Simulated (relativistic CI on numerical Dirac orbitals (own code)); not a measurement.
**The 35-electron sequence from Re XLI to Pa LVII**

Calculated at this level of theory: Dirac-Coulomb-Breit CI, KLI orbitals optimised for each configuration, a model potential for QED, unscaled Slater integrals (own radial code, finite nucleus).

Configuration list (outside the closed core [Ar] 3d10): 4s2.4p5, 4s.4p6, 4s2.4p4.4d, 4s.4p5.4d, 4s2.4p4.4f, 4s.4p5.4f, 4s2.4p4.5s. Double excitations out of closed p, d and f shells are left out; levels of such configurations are missing from the list, as are those of other unlisted configurations, and high levels can miss mixing partners.

Energies above each ion's lowest level, in eV. Levels are followed by their leading LS label, which can pass from one level to another where the coupling changes.

```
      Ion  4s2.4p5 2P°_3/2  4s2.4p5 2P°_1/2  4s2.4p4.4d 4D_3/2  4s2.4p4.4d 4D_5/2  4s2.4p4.4d 4P_1/2  4s2.4p4.4d 2D_3/2  4s2.4p4.4d 2F_7/2
   Re XLI                0           99.838             154.37             156.71             157.03             168.16             176.13
  Os XLII                0           107.29             157.91             160.37             160.75             172.01             162.96
 Ir XLIII                0           115.18             161.45             164.04             164.48             175.87             166.61
  Pt XLIV                0           123.54             165.01             167.72              168.2             179.74             170.27
   Au XLV                0           132.38             168.58             171.41             171.93             183.62             173.93
  Hg XLVI                0           141.72             172.15             175.11             175.66              187.5             177.61
 Tl XLVII                0            151.6             175.74             178.82              179.4              191.4             181.29
Pb XLVIII                0           162.04             179.34             182.54             183.15             195.31             184.99
  Bi XLIX                0           173.05             182.94             186.27              186.9             199.22             188.69
    At LI                0           196.96              190.2             193.77             194.43             207.09             196.13
   Rn LII                0            209.9             193.84             197.54             198.21             211.04             199.87
  Fr LIII                0           223.55              197.5             201.32                202             215.01             203.62
   Ra LIV                0           237.93             201.17             205.11              205.8             218.98             207.38
    Ac LV                0           253.09             204.85             208.92             209.62             222.97             211.15
   Th LVI                0           269.06             208.54             212.73             213.44             226.97             214.94
  Pa LVII                0           285.88             212.25             216.57             217.28             230.98             218.74
```

The lowest level keeps the configuration 4s2.4p5 and J = 3/2 throughout.

Between Z = 88 and 91 the energy of 4s2.4p5 2P°_1/2 follows a local power law Z^5.5. For orientation: electrostatic splittings inside a shell grow about linearly with the screened charge, excitations that change n as its square, and fine structure as its fourth power; written in Z itself the exponents are larger, since the screened charge grows faster in proportion.

Run times: 16 timed runs behind this needed 0.45 to 0.51 s of wall time each (median 0.47 s), on one thread of Arm Neoverse N1. The hosts were shared, so the times are rough.
